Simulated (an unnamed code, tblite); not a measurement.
Cost and result up the ladder for (KI)2 ring (K2I2) (4 atoms). The state is a singlet with charge 0. Geometry: PBE0-D4/def2-SVP.

```xyz
4

K     0.323   -1.625   -1.329
I     1.692    1.354   -1.243
K    -0.327    1.626    1.326
I    -1.689   -1.356    1.246
```

The unnamed code on 4 threads of Arm Neoverse V1 on a shared host; xTB runs through tblite on one thread. Times are rough, summed over both states, and most runs start from the orbitals of an earlier one. PBE0-D4/def2-TZVP serves as the yardstick here, not as an exact answer. The other state is a triplet.

In the def2 sets I takes a core potential; there is no spin–orbit coupling. The xTB rows come from tblite. HOMO above LUMO, or a gap near zero within one spin, warns that the state may not be the lowest or that an electron is smeared out.

xTB has no spin-polarisation term.

```csv
level,functions,wall time,vertical triplet (eV),difference from PBE0-D4/def2-TZVP (eV),remarks
GFN1-xTB,26,–,4.54,0.12,–
GFN2-xTB,26,–,3.69,-0.74,–
PBE-D4/def2-TZVP,166,14 s,3.92,-0.51,gap within one spin near zero (triplet)
PBE0-D4/def2-TZVP,166,20 s,4.43,0.00,–
r2SCAN-D4/def2-TZVP (with forces),166,33 s,4.34,-0.09,gap within one spin near zero (triplet)
```
